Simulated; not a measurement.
Isolated molecules relaxed with PBE0-D4/def2-TZVP; ΔE leaves out vibrations. CCSD(T)/CBS is the MP2 limit (def2-TZVPP, def2-QZVPP) plus CCSD(T) − MP2 in def2-TZVPP, frozen cores. This one scheme is used for every species. Functionals use def2-TZVPP. B3LYP here is the variant with VWN-RPA as its local correlation; programs differ in this. Elements past krypton have def2 core potentials. For In outer-core shells are correlated without core-valence functions, which leaves a few kJ/mol of doubt a bond. One conformer a species, not always the lowest.

`CC[O][In]([CH3])[Cl]` + H₂O → `[CH3][In]([OH])[Cl]` + ethanol  (formal hydrolysis of the In–O bond)

```
        level  ΔE (kJ/mol)  difference from CCSD(T)/CBS
    r2SCAN-D4          6.8                         -5.0
      PBE0-D4          6.7                         -5.1
     B3LYP-D4          8.6                         -3.2
      ωB97M-V          5.7                         -6.1
       B2PLYP          3.6                         -8.2
          PBE          1.2                        -10.6
       r2SCAN          4.8                         -7.0
        B3LYP         -1.1                        -12.9
HF/def2-TZVPP         -3.2                        -15.0
 HF/CBS(def2)         -2.8                        -14.6
  CCSD(T)/CBS         11.8                            0
```

Largest T1 diagnostic among the species: 0.014.

The D4 term adds +9.7 kJ/mol with B3LYP and +5.7 kJ/mol with PBE0; it sums over pairs of atoms, weighted by their polarisabilities, and B3LYP, whose exchange is more repulsive, gets the larger term. In def2-TZVPP, CCSD(T) changes the Hartree–Fock value by +12.9 kJ/mol (the triples alone add +2.3 kJ/mol) and MP2 changes it by +14.4 kJ/mol.

CCSD(T)/CBS has its own doubt, a few kJ/mol and more with outer-core shells, so smaller differences from it don't rank the levels.

Wall-clock times of runs on species here (3 to 14 atoms): CCSD(T)/def2-QZVPP single point, 1.4 s on 2 threads; r2SCAN-D4/def2-TZVPP single point (4 runs), 0.45 to 3.2 s each on 2 to 4 threads, plus one NVIDIA H100 GPU for one of the runs; MP2/def2-QZVPP single point (3 runs), 4.1 to 15 s each on 2 to 4 threads, plus one NVIDIA H100 GPU for one of the runs; PBE0-D4/def2-TZVP vibrational analysis (3 runs), 0.8 to 63 s each on 2 to 4 threads. They ran on AMD EPYC 7R13 or AMD EPYC 9R45 (where recorded). Some hosts and some GPUs were shared, so the times are rough. The program was a development build.
